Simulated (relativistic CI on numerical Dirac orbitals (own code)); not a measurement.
Sensitivity of the levels of Fm9+ to α and to the nuclear radius

Computed by Dirac-Coulomb-Breit CI, separate exchange-only KLI orbitals for each configuration, derivatives by finite differences, unscaled Slater integrals, QED left out (own radial code, finite nucleus).

CI space (outside the closed core [Xe] 4f14 5d10 6p6): 5f⁵6s², 5f⁴6s²7s, 5f³6s²7s², 5f⁴6s7s², 5f⁵7s². Levels of other configurations are missing.

With x = (α/α₀)² − 1 an excitation energy changes as ω = ω₀ + qx; K = 2q/ω₀ is the relative enhancement. Terms are leading LS components, so labels can repeat. The field-shift factor is F = δν/δ⟨r²⟩ for the transition from the lowest level.

Lowest level 5f⁵6s² ⁶H°5/2.

```tsv
Level	ω₀ (cm⁻¹)	q (cm⁻¹)	F (GHz/fm²)
5f⁵6s² ⁶H°7/2	9986.4	13860	5.1
5f⁵6s² ⁶F°5/2	16161.8	9540	4.73
5f⁵6s² ⁶F°3/2	17178.4	12100	5.56
5f⁵6s² ⁶H°9/2	17836.6	21020	8.08
5f⁵6s² ⁶F°1/2	18747.0	15290	6.63
5f⁵6s² ⁶H°11/2	23545.1	22730	9.29
5f⁵6s² ⁶F°7/2	24686.4	19410	8.51
5f⁵6s² ⁴I°15/2	27250.3	11430	6.74
5f⁵6s² ⁶H°13/2	27520.0	20980	9.34
5f⁵6s² ⁶F°9/2	31538.4	22640	10.3
5f⁵6s² ⁶F°5/2	33652.0	23150	10.8
5f⁵6s² ⁶H°15/2	36643.1	27090	12.2
5f⁵6s² ⁶F°11/2	37206.1	23020	11.1
```

At this charge energies of transitions that change n are usually good to better than 1 %, and those within a shell (Δn = 0) to a few per cent. Terms inside the open d or f shell come out 10 to 20 % too wide with unscaled integrals. Levels and lines within the n = 5 or 6 shells can be off by up to 10 % or somewhat more, and those that change n by about 2 %, since core polarisation is missing.

Question: Which transition from the lowest level has the largest |K|?

Answer: 5f⁵6s² ⁶H°7/2 at 9986.4 cm⁻¹, K = 2.78.
